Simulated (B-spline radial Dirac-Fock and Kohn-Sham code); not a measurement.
## Core and valence levels of Rn³²⁺

System: the Rn³²⁺ ion in the configuration 1s2 2s2 2p6 3s2 3p6 3d10 4s2 4p6 4d10 4f8; nuclear rms radius 5.6915 fm (A = 222).

Input of the calculation (task.json; shells as n, l, electrons):

```json
{"items": [{
  "Z": 86,
  "q": 32,
  "cfg": [[1, 0, 2], [2, 0, 2], [2, 1, 6], [3, 0, 2], [3, 1, 6], [3, 2, 10], [4, 0, 2], [4, 1, 6], [4, 2, 10], [4, 3, 8]],
  "A": 222,
  "rrms": 5.6915,
  "do": ["binding"]
}]}
```

Run with: `python xray_run.py task.json out`

Method: relaxed Dirac-Fock hole states (ΔSCF) with Breit and QED corrections and a finite nucleus. Computed with a radial finite-basis atomic code. Electron correlation is not included. Energies are counted from the vacuum level.

All terms are in eV, carry their sign (relaxation lowers the binding energy) and add up to the binding energy; ⟨r⟩ is the mean radius of the orbital in the initial state.

```
subshell  −ε (Koopmans)  relaxation    Breit      QED  binding energy  ⟨r⟩ (bohr)
       K       100186.8      -78.60  -380.02  -201.84         99526.3       0.015
      L1        19298.7      -39.73   -46.01   -32.03         19180.9       0.062
      L2        18579.9      -44.94   -75.84    -1.58         18457.5       0.051
      L3        15824.5      -40.18   -42.80    -3.89         15737.6       0.060
      M1         5622.8      -15.99    -9.26    -7.59          5590.0       0.162
      M2         5299.6      -17.23   -15.40    -0.61          5266.4       0.153
      M3         4665.3      -15.04    -8.25    -1.05          4641.0       0.169
      M4         4148.4      -17.94    -6.99     0.52          4124.0       0.147
      M5         4016.7      -17.16    -4.71     0.18          3995.0       0.152
      N1         2133.5       -3.26    -2.49    -2.12          2125.7       0.347
      N2         1988.9       -3.39    -4.04    -0.16          1981.3       0.345
      N3         1814.3       -2.72    -2.06    -0.29          1809.2       0.374
      N4         1579.5       -2.95    -1.57     0.13          1575.1       0.369
      N5         1545.3       -2.72    -0.98     0.04          1541.7       0.377
    N6,7         1251.5       -3.20    -0.18     0.09          1248.2       0.361
```

For the deepest level, K (1s), the Breit terms make up -0.382 % of the binding energy, QED -0.203 % and orbital relaxation -0.079 %.

Spin-orbit splittings: 2p 2719.9 eV, 3p 625.4 eV, 3d 129.0 eV, 4p 172.1 eV, 4d 33.44 eV.

Going to the tabulated ground configuration of the next ion removes an electron from N6,7 (4f), computed at 1248.2 eV. NIST lists 1250 ± 60 eV as the ionisation energy of this species (theoretical), +1.81 eV from the computed value, within the stated uncertainty.
